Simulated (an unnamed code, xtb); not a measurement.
**C2H4Si2: 8 structures ranked**

8 gas-phase structures of C2H4Si2, found in a search over its isomers (lower ones may exist). Each was relaxed with GFN2-xTB; where two conformers were screened, the lower at r2SCAN-D4/def2-SVP//GFN2-xTB is listed:

A. `C[SiH]=C=[Si]`, a singlet
B. `C#C[Si][SiH3]`, a singlet
C. `[SiH2]=C=C=[SiH2]`, a singlet
D. a singlet given by its coordinates
E. `C#C[SiH2][SiH]`, a singlet
F. `C1=C[SiH2][Si]1`, a singlet
G. a singlet given by its coordinates
H. `[SiH]C#C[SiH3]`, a singlet

D (Å):

```yaml
atoms:
  - { symbol: C, position_ang: [-0.3669, -0.1797, -0.1182] }
  - { symbol: C, position_ang: [-1.4903, 0.3017, -0.6853] }
  - { symbol: Si, position_ang: [0.0630, -1.6833, 0.9014] }
  - { symbol: Si, position_ang: [-0.0719, 1.4685, -1.0492] }
  - { symbol: H, position_ang: [1.4343, -1.5319, 1.4055] }
  - { symbol: H, position_ang: [-0.8616, -1.8137, 2.0342] }
  - { symbol: H, position_ang: [-0.0211, -2.8792, 0.0548] }
  - { symbol: H, position_ang: [-2.5120, -0.0445, -0.7229] }
```

Close contacts (Å): C1–C2 1.35, C1–Si3 1.87, C1–Si4 1.92, C2–Si4 1.87, C2–H8 1.08, Si3–H5 1.47, Si3–H6 1.47, Si3–H7 1.47.

G (Å):

```xyz
8

C    -2.4656    0.6974    1.0110
C    -2.2724    1.1803   -0.2081
Si   -0.8026    0.7664   -1.3003
Si   -1.2921    1.9488   -3.0669
H    -3.3222    0.9557    1.6189
H    -1.7685    0.0115    1.4691
H    -3.0105    1.8668   -0.6080
H    -0.0371   -0.1560   -0.4312
```

Close contacts (Å): C1–C2 1.33, C2–Si3 1.88, Si3–Si4 2.18, C1–H5 1.08, C1–H6 1.08, C2–H7 1.08, Si3–H8 1.48.

Task: Make a reasoned guess at their ranking by r2SCAN-D4/def2-SVP//GFN2-xTB single-point energy.

Result: Calculated order at r2SCAN-D4/def2-SVP//GFN2-xTB: D (0.0), F (8.3), A (12.6), H (21.5), G (27.8), B (30.9), C (33.6), E (38.8) kcal/mol.

Energies above the lowest of each column, in kcal/mol; the last columns are at r2SCAN-D4/def2-SVP geometries and were run for some of them only (a dash: not run or not comparable):

```csv
structure,GFN2-xTB,HF/STO-3G,r2SCAN-D4/def2-SVP//GFN2-xTB,r2SCAN-D4/def2-SVP,CCSD(T)/def2-TZVP
D,12.4,0.0,0.0,0.0,0.0
F,0.0,0.2,8.3,1.2,3.1
A,11.4,66.7,12.6,9.8,–
H,2.7,7.0,21.5,–,–
G,8.2,65.5,27.8,–,–
B,5.6,20.3,30.9,–,–
C,14.4,92.6,33.6,–,–
E,11.5,28.7,38.8,–,–
```

CCSD(T)/def2-TZVP puts D lowest of those it was run on; GFN2-xTB picks F. Some further structures that were screened fall inside this span and aren't listed. Flexible structures stand in one conformer each, not always the lowest. Frequencies (r2SCAN-D4/def2-SVP) were run for D, F alone.

Over these structures GFN2-xTB departs from r2SCAN-D4/def2-SVP//GFN2-xTB by 10.8 kcal/mol on average once a common shift is removed. The r2SCAN-D4/def2-SVP//GFN2-xTB energy: about 2.2 s on a shared host (unnamed code, xtb 6.7.1).

Hardware used for the timed runs behind this: 2 threads of Intel Xeon at 2.5 GHz (Skylake/Cascade Lake). The machines were shared, and the unnamed code was a development build.
